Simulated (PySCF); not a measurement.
Ge(OH)4 (GeH₄O₄), SMILES [OH][Ge]([OH])([OH])[OH]. Heavy atoms are numbered as in [OH:1][Ge:2]([OH:3])([OH:4])[OH:5]. Hydrogens are named by the atom that carries them.

The structure is a stationary point at PBE0-D3(BJ)/def2-SVP. The isomer is the one that the SMILES or the coordinates give; other isomers of the formula were not compared. The values are those of a single conformer.

These are r2SCAN/def2-TZVP (PySCF) values and carry that method's errors.

ESP charges are fitted to the potential on shells at 1.4 to 2.0 van der Waals radii. Atomic charges (e), one atom of each kind:

```csv
atom,Löwdin,meta-Löwdin,ESP fit,IAO
O1 (OH),(withheld),-0.74,-0.72,-0.78
Ge2,(withheld),1.54,1.10,1.60
H on O1,(withheld),0.36,0.45,0.38
```

**Question.** Some entries are withheld; supply them. (Estimate from the structure and the level; the computed values follow.)

**Answer.** 
- O1 (OH), Löwdin: -0.21
- Ge2, Löwdin: 0.15
- H on O1, Löwdin: 0.18
